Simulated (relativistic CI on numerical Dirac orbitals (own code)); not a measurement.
# Bk XLII: q coefficients and field-shift factors

Calculated at this level of theory: Dirac-Coulomb-Breit CI, separate exchange-only KLI orbitals for each configuration, derivatives by finite differences, unscaled Slater integrals, QED left out (own radial code, finite nucleus).

Configurations in the expansion (outside the closed core [Ar] 3d10 4p6): 4s2 4d10 4f10, 4s2 4d9 4f11, 4s2 4d10 4f8 5s2, 4s 4d10 4f11, 4d10 4f12. Levels of other configurations are missing.

With x = (α/α₀)² − 1 an excitation energy changes as ω = ω₀ + qx; K = 2q/ω₀ is the relative enhancement. Terms are leading LS components, so labels can repeat. The field-shift factor is F = δν/δ⟨r²⟩ for the transition from the lowest level.

Lowest level 4s2 4d10 4f10 5I_8.

| Level | ω₀ (cm⁻¹) | q (cm⁻¹) | K | F (GHz/fm²) |
| --- | --- | --- | --- | --- |
| 4s2 4d10 4f10 3G_5 | 55193.1 | 29.69 | 0.00108 | 1.53 |
| 4s2 4d10 4f10 3D_2 | 64623.8 | -2075 | -0.0642 | 1.48 |
| 4s2 4d10 4f10 3H_6 | 86493.7 | 16810 | 0.389 | 4.51 |
| 4s2 4d10 4f10 3F_4 | 102399.5 | 11900 | 0.232 | 4.34 |
| 4s2 4d10 4f10 3F_4 | 110264.4 | 8385 | 0.152 | 4.14 |
| 4s2 4d10 4f10 5I_7 | 122660.0 | 127200 | 2.07 | 18.6 |
| 4s2 4d10 4f10 1D_2 | 147223.3 | 30270 | 0.411 | 7.8 |
| 4s2 4d10 4f10 5I_8 | 154505.2 | 116200 | 1.5 | 18.3 |
| 4s2 4d10 4f10 5F_5 | 172134.4 | 132800 | 1.54 | 20.6 |
| 4s2 4d10 4f10 3G_4 | 177417.9 | 126000 | 1.42 | 20 |
| 4s2 4d10 4f10 5G_6 | 179491.7 | 131000 | 1.46 | 20.7 |
| 4s2 4d10 4f10 5F_3 | 187400.4 | 128200 | 1.37 | 20.5 |
| 4s2 4d10 4f10 3L_9 | 187427.2 | 116700 | 1.25 | 19.5 |

At this charge energies of transitions that change n are usually good to better than 1 %, and those within a shell (Δn = 0) to a few per cent.
